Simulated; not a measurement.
The numbers below are computed, except where a source is named.
Pa IV, 88 electrons, occupied as [Rn] 5f2.

Code: a radial shooting solver on a logarithmic mesh with Libxc functionals. Model: scalar-relativistic Kohn-Sham, PBEsol, spin-unpolarised, spherical densities, finite nucleus; Fermi nuclear charge, rms radius 5.6995 fm.

Energy parts (hartree):
| part | energy |
|---|---|
| total | -27182.5768 |
| kinetic | 31782.5928 |
| electron-nucleus | -68581.3555 |
| Hartree | 10071.4460 |
| exchange-correlation | -455.2601 |

Orbitals (lengths in bohr, moments of r in powers of bohr; r(90%) holds 90 % of the orbital's charge):
| orbital | occ. | eigenvalue (hartree) | <1/r> | <r^2> | r(90%) |
|---|---|---|---|---|---|
| 1s | 2 | -4148.062 | 120.2 | 0.0002703 | 0.0257 |
| 2s | 2 | -773.1213 | 28.33 | 0.004043 | 0.0910 |
| 2p | 6 | -645.3692 | 23.81 | 0.003592 | 0.0885 |
| 3s | 2 | -195.0623 | 10.45 | 0.02589 | 0.221 |
| 3p | 6 | -159.4759 | 9.180 | 0.02763 | 0.231 |
| 3d | 10 | -127.9500 | 8.529 | 0.02299 | 0.217 |
| 4s | 2 | -49.92380 | 4.558 | 0.1199 | 0.466 |
| 4p | 6 | -38.28582 | 4.022 | 0.1396 | 0.506 |
| 4d | 10 | -26.35735 | 3.633 | 0.1527 | 0.539 |
| 4f | 14 | -13.64477 | 3.287 | 0.1539 | 0.562 |
| 5s | 2 | -11.63037 | 2.045 | 0.5200 | 0.963 |
| 5p | 6 | -8.05376 | 1.766 | 0.6618 | 1.09 |
| 5d | 10 | -4.24012 | 1.457 | 0.9341 | 1.32 |
| 5f | 2 | -0.89342 | 0.8910 | 2.672 | 2.38 |
| 6s | 2 | -2.49481 | 0.8745 | 2.517 | 2.13 |
| 6p | 6 | -1.62822 | 0.7065 | 3.713 | 2.60 |

The highest occupied level is 5f at -24.311 eV. For comparison, the ionisation energy in NIST's Atomic Spectra Database is 30.9 eV (semi-empirical). In exact Kohn-Sham theory the highest level is minus the ionisation energy, but local and semilocal functionals leave it too shallow, through self-interaction and a potential that decays too fast; potentials with the right tail come closer. The density falls to 0.001 e/bohr^3 at r = 3.63 bohr.

Beside tabulated values, note that spin-unpolarised runs miss the spin-polarisation part of the exchange energy of open shells, and scalar-relativistic runs lack spin-orbit coupling.

The run behind this took 0.17 s (wall time) on one thread (processor not recorded).
